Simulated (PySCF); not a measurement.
Structure from NMR data

The spectra below were simulated for a compound C$_{9}$H$_{16}$.

¹H NMR (400 MHz, computed): δ 1.77 (m, 2H), 1.66 (m, 2H), 1.60 (m, 2H), 1.56 (m, 2H), 1.13 (m, 2H), 1.01 (m, 2H), 0.79 (m, 2H), 0.60 (m, 2H).

¹³C{¹H} NMR (computed): δ 47.2 (CH, 2C), 33.9 (CH2, 2C), 33.8 (CH2, 2C), 28.8 (CH2, 2C), 22.9 (CH2).

[PySCF 2.14.0 with density-fitted response routines: PBE0-D3(BJ)/def2-SVP structure; shielding tensors at PBE0/pcSseg-1 (GIAO); one averaged value for each set of equivalent atoms; non-relativistic Hamiltonian; in vacuum; single conformer]

References, each an isolated molecule treated in the same way: ¹H (31.27 ppm) and ¹³C (184.41 ppm) against TMS.

Choose the structure that fits.
A. C1CCC2(C1)CCCC2
B. C[C@@H]1CC[C@H]2CCC[C@H]21
C. C=C(C)C(=C)C(C)(C)C
D. C[C@H]1CC12CCCCC2
E. C1C[C@H]2CCC[C@@H](C1)C2
F. C1CC[C@@H]2CCC[C@H]2C1

Answers

F. 

1. The formula gives 2 degrees of unsaturation (2 rings in the answer).
2. 5 carbon signals for 9 carbons: some carbons are equivalent by symmetry or fast rotation.
3. Carbon types of the structure: 2 × CH, 7 × CH2, which accounts for all hydrogens.
4. δC 47.2: sp3 CH in a ring; saturated and bonded to C and H only.
5. δC 33.9, 33.8, 28.8, 22.9: sp3 CH2 in a ring; aliphatic region, no heteroatom directly attached.
6. δH 1.77, 1.66, 1.60, 1.56, 1.13, 1.01, 0.79: hydrogen on an sp3 CH2 in a ring; far from electronegative atoms and π systems.
7. δH 0.60: hydrogen on an sp3 CH in a ring; far from electronegative atoms and π systems.

The others: C[C@H]1CC12CCCCC2 would give 9 carbon signals, not 5; C1CCC2(C1)CCCC2 would give 3 carbon signals, not 5; C[C@@H]1CC[C@H]2CCC[C@H]21 would give 9 carbon signals, not 5; C=C(C)C(=C)C(C)(C)C would give 7 carbon signals, not 5; C1C[C@H]2CCC[C@@H](C1)C2 would give 4 carbon signals, not 5.

Shifts are as computed. Against solution values, carbons near 30 ppm lie about +2 ppm off and those near 130 ppm about +5 ppm. Of 1211 compounds with measured shifts, 218 miss one by over three times the rms of a fit or turn the order of signals round; such compounds aren't used in these exercises. No couplings were computed; multiplicities are counted from neighbouring protons, with m where these are inequivalent, close in shift, in a saturated or five-membered ring or joined by F or P, and br s for small geminal =CH2 splittings.

Time and hardware: 6 timed runs behind this (PBE0/pcSseg-1 NMR shielding; inputs of 25 atoms) needed 41 to 53 s of wall time each (median 50 s), on one thread (processor not recorded).
